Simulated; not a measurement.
Born–Oppenheimer molecular dynamics of BClH$_{3}$OSi (7 atoms, charge 1, multiplicity 1). It goes on from the last frame of an earlier run, with new velocities.

Theory: RKS B3LYP/6-31G.

```json
{"ensemble": "NVE (velocity Verlet)", "time step": "1 fs", "steps asked": "266", "starting velocities drawn for": "400 K", "seed": "373339"}
```

First frame:

```xyz
7
Properties=species:S:1:pos:R:3
O -0.004 -1.538 -0.358
B -0.586 -0.345 -0.431
Si 0.380 1.201 0.478
Cl 1.525 0.455 2.185
H -0.169 -2.435 -0.714
H -1.602 -0.131 -1.036
H 0.429 2.697 0.306
```

(1) What does the run give?

(2) What happens to the structure?

(3) How do temperature and energy run in time?

Answers

(1) The run went to its last step.

| Quantity | Value |
| --- | --- |
| steps done | 266 |
| time covered | 266 fs |
| mean temperature over the second half | 399 K |
| spread of the potential energy over the second half | 8.8 meV per atom |
| mean potential energy of the second half above the start | 0.1 meV per atom |

The conserved energy stayed within 0.16 meV per atom of its start (net change 0.069 meV per atom), so the integration is sound. A run of 0.27 ps of so small a system gives no equilibrium averages. Limits of this set-up: no polarisation functions.

(2) The same pairs are bonded in the first frame and the last. Pairs count as bonded within 1.25 times the sum of covalent radii (0.12 Å more for H–H). The details hang on the random start.

(3) 
| time (fs) | T (K) | potential energy less start (eV) | conserved less start (meV/atom) |
| --- | --- | --- | --- |
| 0 | 400 | 0.000 | 0.00 |
| 13 | 335 | 0.042 | 0.08 |
| 26 | 202 | 0.128 | 0.07 |
| 39 | 538 | -0.090 | -0.09 |
| 52 | 352 | 0.031 | -0.02 |
| 65 | 304 | 0.063 | 0.11 |
| 78 | 386 | 0.009 | 0.07 |
| 91 | 361 | 0.025 | 0.01 |
| 104 | 317 | 0.054 | 0.06 |
| 117 | 337 | 0.041 | 0.05 |
| 130 | 536 | -0.088 | -0.03 |
| 143 | 241 | 0.103 | 0.08 |
| 156 | 498 | -0.063 | 0.05 |
| 169 | 264 | 0.088 | 0.12 |
| 182 | 330 | 0.045 | 0.01 |
| 195 | 567 | -0.109 | -0.08 |
| 208 | 402 | -0.001 | 0.03 |
| 221 | 481 | -0.052 | 0.02 |
| 234 | 312 | 0.057 | 0.01 |
| 247 | 460 | -0.039 | -0.02 |
| 260 | 338 | 0.041 | 0.11 |

Run time: 6.5 min on 1 thread of Arm Neoverse V2, with other jobs on the host, peak memory 0.094 GiB.
